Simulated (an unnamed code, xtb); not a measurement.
GFN2-xTB against CCSD(T) for SiHF, multiplicity 1. Each level is taken at its own relaxed geometries (xtb for GFN2-xTB; the unnamed code for the rest; where no basis is named, def2-TZVP; correlated levels with the program's default frozen cores; DFT functionals carry a dispersion term only where D3 is named).

The structure compared is the lowest at CCSD(T) among those that both levels reach and that pass the checks made (modes over 15 cm⁻¹, clear bonding, no singlet with degenerate open orbitals and, where defined, T1 under 0.022 for singlets or 0.03 for open shells and <S²> within 0.1 of the pure value). Its geometry at CCSD(T):

```xyz
3

Si     0.0115    -0.0119     0.6940
H     -0.7980    -0.8622    -0.2857
F      0.7865     0.8741    -0.4083
```
Charge 0, spin multiplicity 1.

```json
[
 {"quantity": "mean F–Si bond (Å)", "GFN2-xTB": "1.641", "CCSD(T)": "1.613", "GFN2-xTB − CCSD(T)": "+0.028"},
 {"quantity": "mean Si–H bond (Å)", "GFN2-xTB": "1.479", "CCSD(T)": "1.529", "GFN2-xTB − CCSD(T)": "-0.050"},
 {"quantity": "highest mode (cm⁻¹)", "GFN2-xTB": "2126", "CCSD(T)": "2022", "GFN2-xTB − CCSD(T)": "+104"},
 {"quantity": "harmonic zero-point energy (kcal/mol)", "GFN2-xTB": "5.21", "CCSD(T)": "5.38", "GFN2-xTB − CCSD(T)": "-0.18"}
]
```

The ab initio and DFT runs are restricted. Only some starts were tried; other isomers or loose complexes may lie lower. Modes are matched by rank, not by symmetry. 

CCSD(T) is a level with limits of its own, so these are differences from it and not errors. Differences are taken before rounding.
CCSD(T): The log notes that the restricted HF determinant, a minimum among restricted ones, is lowered by spin polarisation, as is common in HF with low-lying triplets, stretched bonds or diradicals.
Bonds are judged by distance (1.2 times the sum of covalent radii, 1.32 for bridging hydrogen, 1.5 where pieces are held stiffly; atoms across a flat four-ring of two O, N, S or halogen bridges, and doubly bridged s-block atoms, are not joined).
